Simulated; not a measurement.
```xyz
13

C    -0.001    0.446    1.945
Al    0.141   -0.100    0.086
C     1.663    0.192   -1.087
O    -0.932   -1.467   -0.388
B    -1.959   -0.950   -0.995
Cl   -1.874    0.918   -1.106
H     0.304    1.487    2.084
H     0.650   -0.164    2.581
H    -1.019    0.341    2.329
H     1.431   -0.042   -2.129
H     2.010    1.228   -1.045
H     2.508   -0.439   -0.792
H    -2.922   -1.451   -1.481
```

Total charge 0; spin multiplicity 1.

Task: List the PBE0/def2-TZVPP orbital energies in eV (the Gaussian-basis code of the program). (Estimate.)

Result: the program gave: Occupied: -2768.03, -1527.53, -522.91, -277.29, -277.29, -259.89, -198.14, -198.06, -198.04, -186.49, -113.38, -73.50, -73.36, -73.26, -28.39, -23.72, -19.04, -18.80, -14.63, -13.33, -12.56, -11.56, -11.07, -11.06, -10.86, -10.69, -10.50, -9.71, -9.50, -8.88, -7.78. Lowest empty: -0.48, 0.47, 0.63, 1.44, 1.80, 1.83, 2.33, 2.64.
